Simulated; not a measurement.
`C#C[SiH](Cl)Cl`. The species carries charge 0 and has multiplicity 1.

```xyz
7

C    -1.9209    0.2928   -0.5195
C    -0.7780    0.0834   -0.1998
Si    0.9292   -0.2571    0.2868
Cl    2.1542    0.0435   -1.3124
Cl    1.4584    1.0013    1.7984
H    -2.9315    0.4813   -0.8033
H     1.0885   -1.6451    0.7498
```

What are the harmonic wavenumbers in cm⁻¹ at PBE0-D4/def2-TZVP (finite differences of forces, unscaled)? (Best estimate.)

Computed: 106, 143, 184, 332, 343, 514, 599, 674, 745, 746, 802, 813, 2172, 2290, 3464.

Is this a minimum?

Yes, all 15 modes are real.

Give the ideal-gas thermochemistry at 298.15 K and 1 bar (rigid rotor, harmonic oscillator; point group Cs, symmetry number 1).

Zero-point energy 83.3 kJ/mol; H(298) − E = 102.6 kJ/mol; entropy 342.6 J/(mol·K), of which translation 169.1, rotation 118.4, vibration 55.2; G(298) − E = 0.4 kJ/mol.

And at 400, 500, 600, 800 and 1000 K?


```csv
T (K),H − E (kJ/mol),S (J/mol/K),G − E (kJ/mol)
400,112.9,372.5,-36.1
500,124.2,397.5,-74.6
600,136.1,419.3,-115.5
800,161.5,455.7,-203.1
1000,188.3,485.6,-297.3
```

Rotational constants (cm⁻¹)?

0.07925, 0.07401, 0.04134.

Wall times of runs on this molecule (7 atoms): PBE0-D4/def2-TZVP relaxation, 54 s; PBE0-D4/def2-TZVP vibrational analysis, 4.8 min. They ran on 2 threads (processor not recorded). The program was a development build.
